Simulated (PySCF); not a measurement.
Computed magnetic data of one metal complex (SC-NEVPT2 in the d shell, PySCF, with spin-orbit coupling):

```
T / K  χT / cm³ K mol⁻¹  μeff / μB
    2             0.352       1.68
    5             0.352       1.68
   10             0.353       1.68
   20             0.355       1.68
   30             0.356       1.69
   50             0.359       1.70
   75             0.363       1.70
  100             0.366       1.71
  150             0.374       1.73
  200             0.381       1.75
  250             0.388       1.76
  300             0.395       1.78
```

Powder magnetisation at 2 K: 0.16 μB at 0.5 T, 0.30 μB at 1 T, 0.55 μB at 2 T, 0.73 μB at 3 T, 0.90 μB at 5 T, 0.95 μB at 7 T.

Question: Which of these complexes, all computed at model or optimised geometries, gave the data?
A. Cu(OH)2 (d9, linear)
B. [Cr(OH)6]- (d1, octahedral)
C. [TiBr4]- (d1, tetrahedral)
D. [Mo(NCH)4]3+ (d3, tetrahedral)

Answer: C. [TiBr4]- (d1, tetrahedral) has NEVPT2: 2S+1 = 2, 1.78 μB at 300 K, 1.68 μB at 10 K, 0.95 μB at 7 T. The others: Cu(OH)2 (d9, linear) has NEVPT2: 2S+1 = 2, 2.71 μB at 300 K, 2.54 μB at 10 K, 1.31 μB at 7 T; [Cr(OH)6]- (d1, octahedral) has NEVPT2: 2S+1 = 2, 1.57 μB at 300 K, 0.30 μB at 10 K, 0.02 μB at 7 T; [Mo(NCH)4]3+ (d3, tetrahedral) has NEVPT2: 2S+1 = 2, 1.77 μB at 300 K, 1.67 μB at 10 K, 0.94 μB at 7 T.

The d shell alone is too small an active space for [Cr(OH)6]- (an active orbital has only 0.62 squared overlap with the free ion's shell): its levels, fitted parameters, g values and moments show what this model gives and aren't sound predictions.

The d shell alone is too small an active space for [Mo(NCH)4]3+ (an active orbital has only 0.69 squared overlap with the free ion's shell): its levels, fitted parameters, g values and moments show what this model gives and aren't sound predictions.

On [TiBr4]-: No frequencies were computed for the optimised geometry. 2A1 (from 2E) (195 cm⁻¹) lies within 300 cm⁻¹ of 2B1 (from 2E) at NEVPT2 level, inside the method's error: they are parts of one split term, whose order is undecided, and g values and low-temperature moments can hang on it.

Run times: 4 timed runs behind this (inputs of 5 to 13 atoms) took 1.6 to 30 s of wall time each, on one thread of Arm Neoverse V1 or Arm Neoverse V2. The hosts were shared with other jobs, which can slow a run.
